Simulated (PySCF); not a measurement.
The multiplicity was assumed; other spin states weren't computed. def2 core potentials replace the inner electrons of Ir.

Excitations are Tamm–Dancoff values on a coarser integration grid. The basis has no diffuse functions, so Rydberg states are missing or too high.

C3H9IrO (charge 0, multiplicity 1)

Calculation: PBE-D3(BJ)/def2-TZVP // PBE-D3(BJ)/def2-SVP in PySCF.

```yaml
HOMO: -5.14 eV
dipole_moment: 3.07 D
LUMO: -3.08 eV
HOMO–LUMO gap: 2.06 eV
S1 excitation (TDA): 2.40 eV
S1 oscillator strength: 0.005
T1 excitation (TDA): 1.75 eV
S1–T1 gap (TDA): 0.66 eV
charge on the central atom (Mulliken): 0.78 e
total_energy: -299.1932 Ha
cost: roughly 13 core-minutes
```

```xyz
14

Ir     0.0175     0.0249     0.7994
O      0.0544     0.0799     2.5271
C      1.8110    -0.0664    -0.1675
H      2.3630    -0.9895     0.1085
H      1.5934    -0.0959    -1.2592
H      2.4225     0.8351     0.0475
C     -0.8557     1.5955    -0.1655
H     -0.3173     2.5422     0.0512
H     -0.7851     1.3891    -1.2575
H     -1.9279     1.6824     0.1102
C     -0.9638    -1.5419    -0.0621
H     -2.0380    -1.5392     0.2195
H     -0.8858    -1.4097    -1.1652
H     -0.4884    -2.5067     0.2140
```
Charge 0, spin multiplicity 1.
